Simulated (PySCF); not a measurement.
Predicted microwave data (PySCF 2.14.0, PBE0-D3(BJ)/def2-SVP geometry optimisation, gas phase) for one isomer of C7H18N2Si:

| Item | Value |
| --- | --- |
| Rotational constants | A = 1645, B = 687.3, C = 586.4 MHz |
| Dipole components | \|μa\| = 0.17 D, \|μb\| = 0.66 D, \|μc\| = 0.24 D |
| Inertial defect | -180.70 u·Å² |
| κ | -0.81 |

Question: Which structure is it? (One computed conformer of each.)
A. `[CH3:1][N:2]([CH3:3])[SiH2:4][N:5]([CH3:6])[CH2:7][CH:8]1[CH2:9][CH2:10]1` with C1–N2–Si4–N5 -51°, N2–Si4–N5–C6 -52°, Si4–N5–C7–C8 102°, N5–C7–C8–C9 89°
B. `[CH2:1]=[C:2]([CH3:3])[CH2:4][N:5]([CH3:6])[SiH2:7][N:8]([CH3:9])[CH3:10]` with C1–C2–C4–N5 -126°, C2–C4–N5–C6 63°, C4–N5–Si7–N8 56°, N5–Si7–N8–C9 -130°

Answer: B. It is C=C(C)CN(C)[SiH2]N(C)C, an asymmetric top, point group C1. The candidates at the same level (rigid rotor, commonest isotopes):

```
                SMILES  A (MHz)  B (MHz)  C (MHz)  μa (D)  μb (D)  μc (D)  Δ (u·Å²)  point group                        rotor
C=C(C)CN(C)[SiH2]N(C)C     1645    687.3    586.4    0.17    0.66    0.24   -180.70           C1               asymmetric top
 CN(C)[SiH2]N(C)CC1CC1     3014    470.0    460.4    0.08    0.75    0.08   -145.35           C1  near-prolate asymmetric top
```

`CN(C)[SiH2]N(C)CC1CC1` has A 83 % too high. No structure here is proved a minimum.

Cost: of two timed runs behind this (PBE0-D3(BJ)/def2-SVP geometry optimisation; inputs of 28 atoms), the shorter took 5.6 min of wall time and the longer 6.9 min, on one thread of Arm Neoverse V1 or Arm Neoverse V2. The hosts were shared with other jobs.
